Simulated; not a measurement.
Calculated with an electronic-structure code (gas phase, PBE0-D4/def2-TZVP geometries, no zero-point term in ΔE). CCSD(T)/CBS is the MP2 limit (def2-TZVPP, def2-QZVPP) plus CCSD(T) − MP2 in def2-TZVPP, frozen cores. DFT in def2-TZVPP. B3LYP here is the variant with VWN-RPA as its local correlation; programs differ in this. Each species was taken in one conformer, which may not be the lowest.

Reaction (isomerisation): `CB([SiH3])CF` → `CC([SiH3])BF`

(1) Is it downhill or uphill in electronic energy at CCSD(T)/CBS, and by how much? (An estimate is asked.)

(2) What do these levels give: PBE-D4, PBE0-D4, B3LYP-D4, B2PLYP, PBE, CCSD/def2-TZVPP, CCSD(T)/def2-TZVPP, HF/def2-QZVPP, SCS-MP2/def2-QZVPP, HF/CBS(def2), MP2/CBS(def2), CCSD/CBS(def2)? (Best estimate.)

Largest T1 diagnostic among the species: 0.012.

Results:

(1) The program gave: Downhill: ΔE = -50.4 kcal/mol.

(2) Computed: PBE-D4 -45.3, PBE0-D4 -47.0, B3LYP-D4 -47.6, B2PLYP -49.7, PBE -44.9, CCSD/def2-TZVPP -50.4, CCSD(T)/def2-TZVPP -50.7, HF/def2-QZVPP -50.1, SCS-MP2/def2-QZVPP -52.8, HF/CBS(def2) -50.2, MP2/CBS(def2) -54.0, CCSD/CBS(def2) -50.2 kcal/mol.

In def2-TZVPP, CCSD(T) changes the Hartree–Fock value by −0.8 kcal/mol (the triples alone add −0.2 kcal/mol) and MP2 changes it by −4.3 kcal/mol. From PBE to PBE0 (25 % exact exchange), in def2-TZVPP and without D4, ΔE moves by −1.8 kcal/mol.

Wall times of runs on species here (13 atoms): PBE-D4/def2-TZVPP single point (2 runs), 2.4 to 2.8 s each; B3LYP-D4/def2-TZVPP single point (2 runs), 4.5 to 5.5 s each; PBE0-D4/def2-TZVP relaxation (2 runs), 30 to 49 s each; PBE0-D4/def2-TZVP vibrational analysis, 2.5 min. They ran on 4 threads of Arm Neoverse V1 or Intel Xeon 6975P-C. The hosts were shared, so the times are rough. The program was a development build.
